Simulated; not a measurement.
Calculated with an electronic-structure code (gas phase, PBE0-D4/def2-TZVP geometries, no zero-point term in ΔE). CCSD(T)/CBS adds triple-zeta CCSD(T) − MP2 to the extrapolated MP2 energy (def2 sets, frozen cores). This one scheme is used for every species. DFT in def2-TZVPP. For Se outer-core shells are correlated without core-valence functions, which leaves a few kJ/mol of doubt a bond. Scalar relativity is left out up to krypton. One conformer a species, not always the lowest.

Reaction (formal exchange of groups at the Si–Cl bond): `C[SiH](Cl)[SeH]` + CH₄ → `C[SiH](C)[SeH]` + HCl

Task: Is it downhill or uphill in electronic energy at CCSD(T)/CBS, and by how much? (Estimate.)

Result: the program gave: Uphill: ΔE = +105.1 kJ/mol.

Task: What do these levels give: B97M-V, r2SCANh-D4, r2SCAN0-D4, revPBE, PBE0, r2SCAN0, LC-ωPBE, RPA@PBE/def2-TZVPP, MP2/def2-SVP, CCSD/def2-SVP, CCSD(T)/def2-SVP, MP2/def2-QZVPP? (Estimate.)

Result: Computed: B97M-V 111.3, r2SCANh-D4 109.0, r2SCAN0-D4 108.7, revPBE 106.9, PBE0 106.0, r2SCAN0 109.1, LC-ωPBE 103.1, RPA@PBE/def2-TZVPP 97.7, MP2/def2-SVP 104.9, CCSD/def2-SVP 102.2, CCSD(T)/def2-SVP 101.8, MP2/def2-QZVPP 108.8 kJ/mol.

Task: What do rigid-rotor, harmonic-oscillator terms from PBE0-D4/def2-TZVP frequencies (298.15 K, 1 bar) make of the CCSD(T)/CBS value? (Estimate.)

Result: Computed: ΔZPE = -8.2 kJ/mol, ΔH = +97.6 kJ/mol, ΔS = 8 J/(mol·K), ΔG = +95.4 kJ/mol.

Largest T1 diagnostic among the species: 0.009.

At CCSD(T), def2-SVP lies −3.3 kJ/mol from the extrapolated value and def2-TZVPP −3.7 kJ/mol. Leaving LDA and LC-ωPBE aside and taking each functional with its dispersion term where it has one, the values, not all of them listed here, spread over 7.2 kJ/mol, from revPBE-D4 to B97M-V. LDA lies −5.2 kJ/mol from PBE without D4. In def2-TZVPP, CCSD(T) changes the Hartree–Fock value by −11.2 kJ/mol (the triples alone add +0.0 kJ/mol) and MP2 changes it by −5.9 kJ/mol.

Wall-clock times of runs on species here (2 to 12 atoms): revPBE-D4/def2-TZVPP single point (4 runs), 0.2 to 2 s each on 2 to 4 threads; r2SCAN0-D4/def2-TZVPP single point (4 runs), 0.5 to 5 s each on 2 to 4 threads; CCSD(T)/def2-QZVPP single point (2 runs), 0.95 to 4.8 s each on 2 threads; PBE0-D4/def2-TZVP vibrational analysis (4 runs), 1.5 s to 3 min each on 2 to 4 threads. They ran on Arm Neoverse V2 or Intel Xeon Platinum 8581C (where recorded). Some hosts were shared, so the times are rough. The program was a development build.
